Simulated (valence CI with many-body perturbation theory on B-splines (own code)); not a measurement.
**From CI to CI+MBPT in Fr LXXII**

Computed by configuration interaction combined with many-body perturbation theory (CI+MBPT): six valence electrons over a frozen Dirac-Fock core [Ne], radial functions for each j: 9 s, 9 p, 8 d, 6 f, 3 g, 1 h, with the one-electron correlation potential Σ1, the two-electron term Σ2, the three-electron term Σ3, Breit, model QED; selected CI, second order for the rest, scaled by the run's own slope (own B-spline code, finite nucleus).

No measured spectrum was set against this ion. As an estimate, large intervals hold to a few tenths of a per cent, small ones and those within an open d or f shell to about a per cent. Among the levels kept, up to 1200 cm⁻¹ of a level comes from second order outside the variational space, and about a tenth of that is noise between levels of different J, which matters for small intervals.

Each rung adds one term. CI alone is the Dirac-Coulomb CI over the frozen core; QED comes last and gives the full result, which names the levels. Energies are above (3s^2 3p1/2^2 3p3/2^2) J=2 on the same rung, in × 10³ cm⁻¹.

Levels are named by their leading jj configuration (3d3/2^4 stands for four electrons in 3d with j = 3/2), which in mixed levels can hold well under half, so a name can repeat and another be missing.

| Level | CI alone | + Σ1 | + Σ2 | + Σ3 | + Breit | Full |
| --- | --- | --- | --- | --- | --- | --- |
| (3s^2 3p1/2^2 3p3/2^2) J=0 | 190.89 | 190.90 | 190.70 | 190.25 | 197.64 | 197.57 |
| (3s^2 3p1/2^2 3p3/2 3d3/2) J=2 | 2367.0 | 2364.6 | 2361.3 | 2359.1 | 2353.1 | 2338.0 |
| (3s^2 3p1/2^2 3p3/2 3d3/2) J=1 | 2455.3 | 2452.9 | 2449.3 | 2446.8 | 2442.7 | 2427.5 |
| (3s^2 3p1/2^2 3p3/2 3d3/2) J=3 | 2464.3 | 2462.0 | 2458.8 | 2456.1 | 2443.3 | 2428.2 |
| (3s^2 3p1/2^2 3p3/2 3d3/2) J=0 | 2447.9 | 2445.6 | 2442.6 | 2440.3 | 2444.2 | 2429.1 |
| (3s^2 3p1/2^2 3p3/2 3d5/2) J=4 | 3808.0 | 3807.6 | 3804.8 | 3802.1 | 3757.8 | 3746.3 |
| (3s^2 3p1/2^2 3p3/2 3d5/2) J=2 | 3886.6 | 3886.1 | 3882.0 | 3878.9 | 3840.5 | 3828.7 |
| (3s^2 3p1/2^2 3p3/2 3d5/2) J=3 | 4068.3 | 4067.8 | 4061.9 | 4057.4 | 4015.8 | 4004.1 |
| (3s^2 3p1/2^2 3p3/2 3d5/2) J=1 | 4174.8 | 4174.3 | 4169.3 | 4164.4 | 4133.2 | 4121.5 |
| (3s^2 3p1/2^2 3d3/2^2) J=2 | 4835.9 | 4831.2 | 4824.8 | 4819.8 | 4808.3 | 4778.1 |
| (3s^2 3p1/2^2 3d3/2^2) J=0 | 5074.4 | 5069.7 | 5063.7 | 5058.1 | 5060.1 | 5030.0 |
| (3s^2 3p1/2 3p3/2^3) J=1 | 6268.1 | 6270.5 | 6273.2 | 6272.9 | 6206.6 | 6210.8 |
| (3s^2 3p1/2^2 3d3/2 3d5/2) J=3 | 6328.6 | 6325.8 | 6318.0 | 6312.2 | 6266.1 | 6239.3 |
| (3s^2 3p1/2 3p3/2^3) J=2 | 6365.3 | 6367.7 | 6369.8 | 6369.3 | 6296.5 | 6300.7 |
| (3s^2 3p1/2^2 3d3/2 3d5/2) J=2 | 6435.4 | 6432.5 | 6424.7 | 6418.7 | 6374.8 | 6348.0 |
| (3s^2 3p1/2^2 3d3/2 3d5/2) J=4 | 6493.1 | 6490.2 | 6482.7 | 6476.3 | 6417.9 | 6391.2 |
| (3s^2 3p1/2^2 3d3/2 3d5/2) J=1 | 6478.3 | 6475.4 | 6467.4 | 6461.4 | 6429.9 | 6403.1 |
| (3s^2 3p1/2^2 3d5/2^2) J=4 | 7909.1 | 7908.1 | 7899.3 | 7892.4 | 7808.8 | 7785.4 |
| (3s^2 3p1/2^2 3d5/2^2) J=2 | 7994.6 | 7993.6 | 7984.7 | 7977.7 | 7905.5 | 7882.1 |

Task: How does the ionisation energy move along the ladder, and which term matters most?

Result: CI alone 8816.0, + Σ1 8817.0, + Σ2 8817.4, + Σ3 8816.4, + Breit 8807.6, + QED 8806.2 eV. The largest step is Breit, -8.9 eV. NIST lists 8800 ± 60 eV (theoretical).

Run time: the run behind this needed 6.7 min on one thread of Intel Xeon at 2.3 GHz. The host was shared with other jobs, which can slow a run.
